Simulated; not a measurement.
Reactions of CH₈GeO₂Si (`O[SiH](O)[CH2][GeH3]`).

Computed with an electronic-structure code on PBE0-D4/def2-TZVP structures; ΔE is electronic, products minus reactants. CCSD(T)/CBS is the MP2 limit (def2-TZVPP, def2-QZVPP) plus CCSD(T) − MP2 in def2-TZVPP, frozen cores. This one scheme is used for every species. DFT in def2-TZVPP. B3LYP here is the variant with VWN-RPA as its local correlation; programs differ in this. No spin–orbit coupling; open shells (•) take unrestricted orbitals. For As, Ge outer-core shells are correlated without core-valence functions, which leaves a few kJ/mol of doubt a bond. Scalar relativity is left out up to krypton. One conformer a species, not always the lowest.

| reaction | PBE0-D4 (kcal/mol) | B3LYP-D4 (kcal/mol) | B2PLYP (kcal/mol) | r2SCAN-D4 (kcal/mol) | CCSD(T)/CBS(def2) (kcal/mol) |
| --- | --- | --- | --- | --- | --- |
| `O[SiH](O)[CH2][GeH3]` + `OB(O)O` → `OB(O)[O][GeH3]` + `C[SiH](O)O` | -7.4 | -9.7 | -10.2 | -9.1 | -8.0 |
| `O[SiH](O)[CH2][GeH3]` + `O[Si](F)(F)F` → `O[SiH](O)O[Si](F)(F)F` + `[CH3][GeH3]` | -28.8 | -31.7 | -31.5 | -30.5 | -30.1 |
| `O[SiH](O)[CH2][GeH3]` + `C=C[SiH2]S` → `C=C[SiH2][S][GeH3]` + `C[SiH](O)O` | -15.2 | -15.2 | -14.1 | -15.1 | -14.0 |
| `O[SiH](O)[CH2][GeH3]` + `N[SiH3]` → `[SiH3][NH][GeH3]` + `C[SiH](O)O` | -3.4 | -4.5 | -4.8 | -3.9 | -3.6 |
| `O[SiH](O)[CH2][GeH3]` → `[CH2]` (triplet) + `O[SiH](O)[GeH3]` | 111.5 | 110.7 | 111.2 | 107.4 | 114.6 |
| `O[SiH](O)[CH2][GeH3]` → `[CH2][GeH3]`• + `O[SiH]O`• | 95.7 | 94.0 | 94.5 | 91.5 | 100.7 |
| `O[SiH](O)[CH2][GeH3]` + `CO[SiH](O)F` → `CO[SiH](F)[O][GeH3]` + `C[SiH](O)O` | -10.4 | -12.8 | -12.9 | -11.8 | -10.8 |
| `O[SiH](O)[CH2][GeH3]` + H–F → `F[CH2][GeH3]` + `O[SiH2]O` | 30.1 | 27.4 | 27.5 | 28.9 | 32.1 |
| `O[SiH](O)[CH2][GeH3]` + NH₃ → `NC[SiH](O)O` + GeH₄ | 19.7 | 19.4 | 20.0 | 20.2 | 22.0 |
| `O[SiH](O)[CH2][GeH3]` + `O[AsH2]` → `O[AsH][GeH3]` + `C[SiH](O)O` | -11.3 | -11.5 | -10.9 | -11.3 | -9.1 |

Largest T1 diagnostic: 0.015, for `O[SiH]O`•.

Wall-clock times of runs on species here (2 to 13 atoms): PBE0-D4/def2-TZVPP single point (25 runs), 0.15 to 7.5 s each on 2 to 4 threads, plus one NVIDIA H100 GPU for 4 of the runs; PBE0-D4/def2-TZVP vibrational analysis (22 runs), 1.2 s to 3.6 min each on 2 to 4 threads, plus one NVIDIA H100 GPU for 3 of the runs. They ran on various AMD EPYC and Arm Neoverse processors (where recorded). Some hosts and some GPUs were shared with other jobs. The program was a development build.
